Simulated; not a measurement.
A geometry optimisation was started from the structure below. C2H9NSi (intended: SMILES C[SiH2]CN), positions of C3 and N4 exchanged.

```xyz
13

C      1.2557     0.9711    -0.8638
Si     0.4254    -0.6933    -0.6986
C     -1.7035     0.2324     0.7559
N     -0.6202    -0.7381     0.8534
H      1.8709     1.1681     0.0381
H      1.9060     0.9707    -1.7624
H      0.4853     1.7624    -0.9670
H      1.4553    -1.7392    -0.6162
H     -0.4253    -0.9375    -1.8727
H      0.0181    -0.5185     1.7368
H     -1.0435    -1.7597     0.9582
H     -1.2945     1.1898     0.8568
H     -2.3296     0.0918     1.5815
```
Charge 0, spin multiplicity 1.

Calculation: PBE0/def2-TZVP, restricted as run.

After 22 energy evaluations the energy has fallen by 65.9 kcal/mol and it is the intended molecule with like atoms exchanged. Against the start: No longer counted as bonds: Si2–N4 (1.87 → 2.76 Å). Newly counted as bonds: Si2–C3 (2.74 → 1.89 Å). The end point (C1): minimum.

Final geometry:
```xyz
13

C      0.9710     1.3204    -1.3008
Si     0.4980    -0.3353    -0.5632
C     -0.5599    -0.1181     0.9829
N     -1.0481    -1.4077     1.4581
H      1.5494     1.9155    -0.5896
H      1.5818     1.1841    -2.1963
H      0.0855     1.8950    -1.5826
H      1.7188    -1.1201    -0.2331
H     -0.2920    -1.1218    -1.5576
H     -1.6173    -1.3037     2.2888
H     -1.6237    -1.8558     0.7569
H      0.0836     0.3195     1.7548
H     -1.3469     0.6280     0.7818
```

Bonds are judged by distance (1.2 times the sum of covalent radii, 1.32 for bridging hydrogen, 1.5 where pieces are held stiffly; atoms across a flat four-ring of two O, N, S or halogen bridges, and doubly bridged s-block atoms, are not joined).
